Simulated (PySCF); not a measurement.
Electron correlation in At- (astatine, charge -1)

[Rn], closed-shell 1S. All numbers are calculated (PySCF 2.14, scalar relativity through the core potential, in def2-TZVPPD with the def2 core potential (60 electrons)). Frozen: nothing; 26 electrons correlated.

| level | correlation energy (mhartree) |
| --- | --- |
| CCSD | -575.89 |
| (T) | -13.72 |
| CCSD(T) | -589.61 |

Diagnostics: T1 = 0.0049, D1 = 0.0214, largest double amplitude 0.029.

Cost of the coupled-cluster step: roughly 7 core-seconds, for 26 correlated electrons.

Iterations:

```
CC2 = 0
CCSD nocc = 13, nmo = 59
frozen orbitals []
max_cycle = 100
direct = 0
conv_tol = 1e-08
conv_tol_normt = 1e-06
diis_space = 8
diis_start_cycle = 0
Init t2, MP2 energy = -262.067879440658  E_corr(MP2) -0.629218224574533
Init E_corr(CCSD) = -0.629218224578024
cycle = 1  E_corr(CCSD) = -0.558415030032323  dE = 0.0708031945  norm(t1,t2) = 0.0414264
cycle = 2  E_corr(CCSD) = -0.577827292541562  dE = -0.0194122625  norm(t1,t2) = 0.0126291
cycle = 3  E_corr(CCSD) = -0.57525320793213  dE = 0.00257408461  norm(t1,t2) = 0.00409464
cycle = 4  E_corr(CCSD) = -0.575837706112437  dE = -0.00058449818  norm(t1,t2) = 0.00152126
cycle = 5  E_corr(CCSD) = -0.575962332306913  dE = -0.000124626194  norm(t1,t2) = 0.000518565
cycle = 6  E_corr(CCSD) = -0.575894750207931  dE = 6.7582099e-05  norm(t1,t2) = 0.000156771
cycle = 7  E_corr(CCSD) = -0.575889343645756  dE = 5.40656217e-06  norm(t1,t2) = 4.14801e-05
cycle = 8  E_corr(CCSD) = -0.575893922997802  dE = -4.57935205e-06  norm(t1,t2) = 1.19186e-05
cycle = 9  E_corr(CCSD) = -0.575894062069166  dE = -1.39071364e-07  norm(t1,t2) = 2.66165e-06
cycle = 10  E_corr(CCSD) = -0.575893814537068  dE = 2.47532097e-07  norm(t1,t2) = 4.45762e-07
cycle = 11  E_corr(CCSD) = -0.575893884029641  dE = -6.94925725e-08  norm(t1,t2) = 1.18804e-07
cycle = 12  E_corr(CCSD) = -0.575893883690683  dE = 3.3895764e-10  norm(t1,t2) = 2.84599e-08
CCSD converged
E(CCSD) = -262.0145550997743  E_corr = -0.5758938836906833
CCSD(T) correction = -0.0137238900814878
```

The basis has no tight functions for the innermost shells, so their pair energies are far from complete.

This basis was not built for core-valence correlation, so the inner-shell part is incomplete.
